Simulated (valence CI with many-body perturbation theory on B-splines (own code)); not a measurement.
# E1 line list for Mc LXXXIII

Level of theory: valence CI with perturbative core correlation (CI+MBPT): five valence electrons over a frozen Dirac-Fock core [Ar] 3d10, a basis of 11 s, 11 p, 10 d, 8 f, 5 g, 2 h functions for each j, with the one-electron correlation potential Σ1 (screened to all orders), the two-electron term Σ2, the three-electron term Σ3, Breit, model QED; selected single and double excitations, second order for the rest, scaled by the run's own slope (own B-spline code, finite nucleus).

The last digits are not significant, and no measured levels were compared; by estimate large intervals hold to a few tenths of a per cent, small ones and those within an open d or f shell to about a per cent. Among the levels kept, up to 2300 cm⁻¹ of a level comes from second order outside the variational space, and about a tenth of that is noise between levels of different J, which matters for small intervals. The start configuration was taken from a lighter ion of the sequence.

Lines 101 to 150 of 600 in falling wavelength, among levels below 21134 × 10³ cm⁻¹, chosen from the strongest by gf and those to the six lowest levels. Wavelengths and rates use the calculated energies. Electric multipoles are in the length gauge, E1 and E2 with the static RPA response of the core. Weak lines are less certain than strong ones. Lines between different terms over intervals too small for the method are left out, as are lines whose strength nearly cancels. The highest levels of a list are the least certain.

Levels are named by their leading jj configuration (3d3/2^4 stands for four electrons in 3d with j = 3/2), which in mixed levels can hold well under half, so a name can repeat and another be missing. Letters in brackets count levels of one name in rising energy.

```csv
λ vac (Å),Upper,Lower,A (s⁻¹),log gf,Branch %
51.35,(4s 4p1/2^2 4p3/2^2) J=3/2,(4s^2 4p1/2 4p3/2^2) J=5/2,1.30e+11,-0.69,0.4
51.15,(4s 4p1/2^2 4p3/2 4f7/2) J=7/2 [b],(4s^2 4p1/2 4p3/2 4f7/2) J=5/2 [a],3.62e+10,-0.94,0.1
50.99,(4s 4p1/2^2 4p3/2 4f5/2) J=5/2 [b],(4s^2 4p1/2 4p3/2 4f5/2) J=7/2 [a],7.33e+10,-0.77,0.3
50.74,(4s 4p1/2^2 4p3/2 4d3/2) J=5/2 [b],(4s^2 4p1/2 4p3/2 4d3/2) J=7/2,1.21e+11,-0.55,0.3
50.73,(4s 4p1/2^2 4p3/2 4d5/2) J=7/2 [b],(4s^2 4p1/2 4p3/2 4d5/2) J=9/2,7.79e+10,-0.62,0.3
50.25,(4s 4p1/2^2 4p3/2 4f7/2) J=9/2 [b],(4s^2 4p1/2 4p3/2 4f7/2) J=9/2 [a],4.07e+10,-0.81,0.2
50.15,(4s 4p1/2^2 4p3/2 4d3/2) J=3/2 [b],(4s^2 4p1/2 4p3/2 4d3/2) J=5/2 [a],6.76e+10,-0.99,0.3
49.81,(4s 4p1/2^2 4p3/2^2) J=1/2,(4s^2 4p1/2 4p3/2^2) J=3/2,7.99e+08,-3.23,0.0
49.54,(4s 4p1/2^2 4p3/2^2) J=3/2,(4s^2 4p1/2 4p3/2^2) J=3/2,4.38e+10,-1.19,0.1
48.68,(4s 4p1/2^2 4p3/2 4d5/2) J=7/2 [b],(4s^2 4p1/2 4p3/2 4d5/2) J=7/2 [a],3.70e+10,-0.98,0.1
44.50,(4s 4p1/2^2 4d3/2 4f7/2) J=7/2 [a],(4s 4p1/2^2 4p3/2 4f7/2) J=5/2 [b],4.35e+10,-0.99,4.6
44.33,(4s 4p1/2^2 4d3/2^2) J=3/2,(4s 4p1/2^2 4p3/2 4d3/2) J=5/2 [b],7.35e+10,-1.06,25.3
43.51,(4s 4p1/2^2 4d3/2 4f7/2) J=7/2 [a],(4s 4p1/2^2 4p3/2 4f7/2) J=9/2 [b],3.28e+10,-1.13,3.5
43.43,(4s 4p1/2^2 4d3/2 4f7/2) J=9/2 [a],(4s 4p1/2^2 4p3/2 4f7/2) J=7/2 [b],4.12e+10,-0.93,4.6
42.46,(4s 4p1/2^2 4d3/2 4f7/2) J=5/2 [a],(4s 4p1/2^2 4p3/2 4f7/2) J=7/2 [b],4.59e+10,-1.13,4.7
41.71,(4s 4p1/2^2 4d3/2^2) J=5/2,(4s 4p1/2^2 4p3/2 4d3/2) J=3/2 [b],6.24e+10,-1.01,17.4
41.40,(4s^2 4p1/2 4p3/2 4d3/2) J=5/2 [a],(4s^2 4p1/2 4p3/2^2) J=5/2,5.22e+10,-1.09,81.2
41.34,(4s^2 4p1/2 4d3/2 4f7/2) J=9/2 [a],(4s^2 4p1/2 4p3/2 4f7/2) J=9/2 [b],3.29e+10,-1.07,2.5
41.32,(4s 4p1/2^2 4d3/2 4f7/2) J=9/2 [b],(4s 4p1/2^2 4p3/2 4f7/2) J=9/2 [b],5.85e+10,-0.82,6.2
41.13,(4s^2 4p1/2 4d3/2 4f7/2) J=9/2 [a],(4s^2 4p1/2 4p3/2 4f7/2) J=7/2 [b],3.57e+10,-1.04,2.7
40.85,(4s 4p1/2^2 4d3/2 4f5/2) J=7/2 [b],(4s 4p1/2^2 4p3/2 4f5/2) J=5/2 [b],3.67e+10,-1.13,1.1
40.41,(4s 4p1/2^2 4d3/2 4f5/2) J=7/2 [a],(4s 4p1/2^2 4d3/2 4d5/2) J=7/2 [b],5.81e+10,-0.94,21.8
40.21,(4s^2 4p1/2 4d3/2 4f7/2) J=11/2,(4s^2 4p1/2 4p3/2 4f7/2) J=9/2 [b],3.25e+10,-1.02,4.4
40.18,(4s 4p1/2^2 4p3/2 4d3/2) J=3/2 [a],(4s 4p1/2^2 4p3/2^2) J=5/2,8.48e+10,-1.09,5.1
39.95,(4s^2 4p1/2 4d3/2 4f7/2) J=11/2,(4s^2 4p1/2 4p3/2 4f7/2) J=11/2,6.66e+10,-0.72,9.0
39.94,(4s^2 4p1/2 4p3/2 4d3/2) J=3/2 [a],(4s^2 4p1/2 4p3/2^2) J=3/2,3.07e+10,-1.53,1.0
39.92,(4s^2 4p1/2 4p3/2 4d3/2) J=1/2 [a],(4s^2 4p1/2 4p3/2^2) J=3/2,3.50e+10,-1.78,54.2
39.84,(4s^2 4p1/2^2 4d3/2) J=3/2,(4s^2 4p1/2^2 4p3/2) J=3/2,8.36e+10,-1.10,100.0
39.57,(4s 4p1/2^2 4d3/2 4d5/2) J=7/2 [b],(4s 4p1/2^2 4p3/2 4d5/2) J=7/2 [a],6.71e+10,-0.90,1.3
39.50,(4s 4p1/2^2 4d3/2 4f7/2) J=7/2 [b],(4s 4p1/2^2 4p3/2 4f7/2) J=5/2 [a],4.49e+10,-1.08,4.5
39.49,(4s 4p1/2^2 4d3/2^2) J=5/2,(4s 4p1/2^2 4p3/2 4d3/2) J=7/2,5.27e+10,-1.13,14.7
39.49,(4s^2 4p1/2 4d3/2 4d5/2) J=9/2,(4s^2 4p1/2 4p3/2 4d5/2) J=9/2,8.44e+10,-0.70,16.6
39.31,(4s 4p1/2^2 4d3/2 4f7/2) J=9/2 [a],(4s 4p1/2^2 4p3/2 4f7/2) J=11/2,3.91e+10,-1.04,4.4
39.22,(4s^2 4p1/2 4d3/2 4f5/2) J=9/2,(4s^2 4p1/2 4d3/2 4d5/2) J=9/2,7.39e+10,-0.77,59.8
38.55,(4s 4p1/2^2 4d3/2 4f7/2) J=11/2,(4s 4p1/2^2 4p3/2 4f7/2) J=9/2 [a],3.78e+10,-1.00,4.5
38.28,(4s 4p1/2^2 4d3/2 4d5/2) J=7/2 [a],(4s 4p1/2^2 4p3/2 4d5/2) J=9/2,4.49e+10,-1.10,3.3
38.22,(4s 4p1/2^2 4d3/2^2) J=5/2,(4s 4p1/2^2 4p3/2 4d3/2) J=5/2 [a],6.23e+10,-1.09,17.4
37.89,(4s 4p1/2^2 4d3/2 4f7/2) J=11/2,(4s 4p1/2^2 4p3/2 4f7/2) J=11/2,7.69e+10,-0.70,9.2
37.74,(4s 4p1/2^2 4d3/2 4f5/2) J=9/2,(4s 4p1/2^2 4d3/2 4d5/2) J=9/2,8.77e+10,-0.73,33.0
37.67,(4s^2 4p1/2^2 4f5/2) J=5/2,(4s^2 4p1/2^2 4d5/2) J=5/2,3.00e+10,-1.42,1.5
37.66,(4s 4p1/2^2 4d3/2 4d5/2) J=9/2,(4s 4p1/2^2 4p3/2 4d5/2) J=9/2,1.00e+11,-0.67,20.8
35.81,(4s^2 4p1/2 4p3/2 4d3/2) J=5/2 [b],(4s^2 4p1/2 4p3/2^2) J=3/2,1.58e+10,-1.74,0.0
35.70,(4s^2 4p1/2 4d3/2 4f7/2) J=9/2 [b],(4s^2 4p1/2 4p3/2 4f7/2) J=7/2 [a],5.45e+10,-0.98,0.1
35.45,(4s^2 4p1/2 4d3/2 4f7/2) J=9/2 [b],(4s^2 4p1/2 4p3/2 4f7/2) J=9/2 [a],4.12e+10,-1.11,0.1
35.37,(4s^2 4p1/2 4p3/2 4d3/2) J=3/2 [b],(4s^2 4p1/2 4p3/2^2) J=3/2,4.86e+09,-2.44,0.0
35.22,(4s^2 4p1/2 4p3/2 4d3/2) J=1/2 [b],(4s^2 4p1/2 4p3/2^2) J=3/2,6.68e+10,-1.60,0.1
34.16,(4s^2 4p1/2 4d3/2 4f7/2) J=11/2,(4s^2 4p1/2 4p3/2 4f5/2) J=9/2,4.99e+10,-0.98,6.7
33.42,(4s 4p1/2^2 4d3/2 4f7/2) J=11/2,(4s 4p1/2^2 4p3/2 4f5/2) J=9/2,5.62e+10,-0.95,6.7
33.18,(4s^2 4p1/2 4d3/2 4f7/2) J=9/2 [a],(4s^2 4p1/2 4p3/2 4f5/2) J=7/2 [a],5.20e+10,-1.07,4.0
32.98,(4s 4p1/2^2 4d3/2 4f7/2) J=9/2 [a],(4s 4p1/2^2 4p3/2 4f5/2) J=7/2 [a],4.51e+10,-1.13,5.0
```

Timing: the run behind this needed 4.6 min of wall time on one thread of Arm Neoverse V1. The host was shared, so the time is rough.
